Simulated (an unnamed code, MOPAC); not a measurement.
Reaction (SMILES): OCC(C)C -> CC(C)C[O] + H atom (the H-O bond breaks)

Wanted: bond dissociation energy (enthalpy at 298 K), in kcal/mol. Set-up: spin-orbit terms left out; non-relativistic; dispersion terms only where a functional's name holds one; frozen cores in correlated levels; open shells spin-unrestricted. CBS marks a two-point X^-3 extrapolation of the correlation energy; Hartree-Fock from the larger set. Ab initio and DFT rows: single points at B3LYP-D3(BJ) geometries (unnamed code), with unscaled harmonic terms from B3LYP/6-31G* (unnamed code) at its own minima. Semi-empirical rows: MOPAC heats of formation at their own minima for 298 K.

```
species    coefficient  E at HF/STO-3G (unnamed code), Eh  E at PBE/def2-TZVPD (unnamed code), Eh  H(298 K) - E, kcal/mol  heat of formation at PM3 (MOPAC), kcal/mol
---------  -----------  ---------------------------  --------------------------------  ----------------------  ------------------------------------------
CC(C)CO             -1                   -229.28997                        -233.44837                   90.95                                      -67.31
CC(C)C[O]           +1                   -228.69699                        -232.78118                   81.68                                      -27.71
H atom              +1                     -0.46658                          -0.49962                    1.48                                       52.10
```

Coupled cluster (unnamed code) is a level with limits of its own, used here on species with T1 under 0.025 (0.045 for open shells) and stable references: CCSD(T)/CBS(cc-pVTZ,cc-pVQZ). Value to compare with, CCSD(T)/CBS(cc-pVTZ,cc-pVQZ) (unnamed code): 105.2 kcal/mol. 1 Eh = 627.5095 kcal/mol.

Question: Compute it at each level from the table, and compare with CCSD(T)/CBS(cc-pVTZ,cc-pVQZ) (unnamed code).

Answer: 
- HF/STO-3G: the sum of coefficient times E is 0.12640 Eh, or 79.32 kcal/mol; the thermal terms add -7.79. Result: 71.5 kcal/mol. Its difference against CCSD(T)/CBS(cc-pVTZ,cc-pVQZ) (unnamed code) is -33.7 kcal/mol.
- PBE/def2-TZVPD: the sum of coefficient times E is 0.16757 Eh, or 105.15 kcal/mol; the thermal terms add -7.79. Result: 97.4 kcal/mol. Its difference against CCSD(T)/CBS(cc-pVTZ,cc-pVQZ) (unnamed code) is -7.8 kcal/mol.
- PM3: the sum of coefficient times heat of formation is 91.70 kcal/mol; it needs no thermal term. Its difference against CCSD(T)/CBS(cc-pVTZ,cc-pVQZ) (unnamed code) is -13.5 kcal/mol.
